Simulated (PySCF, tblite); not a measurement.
Isomers of C6H9OSi (doublet state), one GFN2-xTB conformer each. Single-point energies are computed at B3LYP/pcH-1 (PySCF, gas phase, no added dispersion term), electronic only. GFN2-xTB treats the open shell by occupation alone, and not every SCF solution was tested for stability.

```
                           SMILES  GFN2-xTB relative energy (kcal/mol)
C#C[C@@H]([SiH3])[C@@H]([CH2])C=O                                 32.4
    C#C[C@@H]([SiH2])[C@@H](C)C=O                                 13.0
        C#C[C@H]([SiH3])[C](C)C=O                                  0.0
```

Conformers: `[CH:1]#[C:2][C@@H:3]([SiH3:4])[C@@H:5]([CH2:6])[CH:7]=[O:8]` (doublet state) with C2–C3–C5–C6 -77°, C3–C5–C6–H -139° and 61°, C3–C5–C7–O8 -121°; `[CH:1]#[C:2][C@@H:3]([SiH2:4])[C@@H:5]([CH3:6])[CH:7]=[O:8]` (doublet state) with C2–C3–Si4–H -154° and -7°, C2–C3–C5–C6 146°, C3–C5–C7–O8 -134°; `[CH:1]#[C:2][C@H:3]([SiH3:4])[C:5]([CH3:6])[CH:7]=[O:8]` (doublet state) with C2–C3–C5–C6 19°, C3–C5–C7–O8 -2°.

**Question.** What does B3LYP/pcH-1 give for the same structures?

**Answer.** 
```tsv
SMILES	B3LYP/pcH-1 E (Eh)	B3LYP/pcH-1 (kcal/mol)	GFN2-xTB (kcal/mol)	point group
C#C[C@H]([SiH3])[C](C)C=O	-598.68778	0.0	0.0	C1
C#C[C@@H]([SiH2])[C@@H](C)C=O	-598.65313	21.7	13.0	C1
C#C[C@@H]([SiH3])[C@@H]([CH2])C=O	-598.64726	25.4	32.4	C1
```

Both levels put the same isomer lowest; measured from each level's own lowest isomer, the values differ by up to 8.7 kcal/mol (C#C[C@@H]([SiH2])[C@@H](C)C=O: 13.0 against 21.7). Neighbours under 5.0 kcal/mol apart (C#C[C@@H]([SiH2])[C@@H](C)C=O and C#C[C@@H]([SiH3])[C@@H]([CH2])C=O) can change places with a better method, another conformer or zero-point energy.

**Question.** What happens when harmonic zero-point energies from GFN2-xTB frequencies are added?

**Answer.** 
```csv
SMILES,ZPE (kcal/mol),electronic (kcal/mol),with ZPE (kcal/mol)
C#C[C@H]([SiH3])[C](C)C=O,75.5,0.0,0.0
C#C[C@@H]([SiH2])[C@@H](C)C=O,77.8,21.7,24.0
C#C[C@@H]([SiH3])[C@@H]([CH2])C=O,74.4,25.4,24.3
```

The zero-point energies span 3.4 kcal/mol. The order is unchanged.

Wall time of the runs with 17 atoms in the input: PySCF (3 runs), 1.7 to 2.1 min each. They ran on one thread of Arm Neoverse V1 or Intel Xeon Platinum 8488C. Each time covers all that its run computed. The hosts were shared, so the times are rough.
